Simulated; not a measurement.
Consider the redistribution: `[CH3][AlH][SnH2][SiH3]` + `N=C[O][AlH2]` → `[AlH2][O][SnH2][SiH3]` + `[CH3][AlH][CH]=N`.

Program: an electronic-structure code. Geometries: PBE0-D4/def2-TZVP. ΔE: electronic, gas phase. CCSD(T)/CBS adds triple-zeta CCSD(T) − MP2 to the extrapolated MP2 energy (def2 sets, frozen cores). Functionals use def2-TZVPP. def2 core potentials past Kr. For Sn outer-core shells are correlated without core-valence functions, which leaves a few kJ/mol of doubt a bond. Each species was taken in one conformer, which may not be the lowest.

Question: Is it downhill or uphill in electronic energy at CCSD(T)/CBS, and by how much? (An estimate is asked.)

Answer: The calculation gave: Uphill: ΔE = +3.3 kJ/mol.

Question: What do these levels give: r2SCAN-D4, ωB97X-V, ωB97M-V, PBE0, MP2/def2-TZVPP, CCSD/def2-TZVPP, CCSD(T)/def2-TZVPP, MP2/def2-QZVPP, SCS-MP2/def2-QZVPP, HF/CBS(def2), MP2/CBS(def2), CCSD/CBS(def2)? (An estimate is asked.)

Answer: Computed: r2SCAN-D4 21.5, ωB97X-V 10.5, ωB97M-V 9.4, PBE0 31.5, MP2/def2-TZVPP 6.8, CCSD/def2-TZVPP 7.6, CCSD(T)/def2-TZVPP 7.2, MP2/def2-QZVPP 3.4, SCS-MP2/def2-QZVPP -3.6, HF/CBS(def2) 5.5, MP2/CBS(def2) 2.9, CCSD/CBS(def2) 3.8 kJ/mol.

Largest T1 diagnostic among the species: 0.015.

Wall-clock times of runs on species here (8 to 13 atoms): PBE0-D4/def2-TZVPP single point (4 runs), 2.6 to 6.5 s each; CCSD(T)/def2-TZVPP single point (4 runs), 52 s to 5.9 min each. They ran on 2 to 4 threads of various Arm Neoverse processors. The hosts were shared with other jobs. The program was a development build.
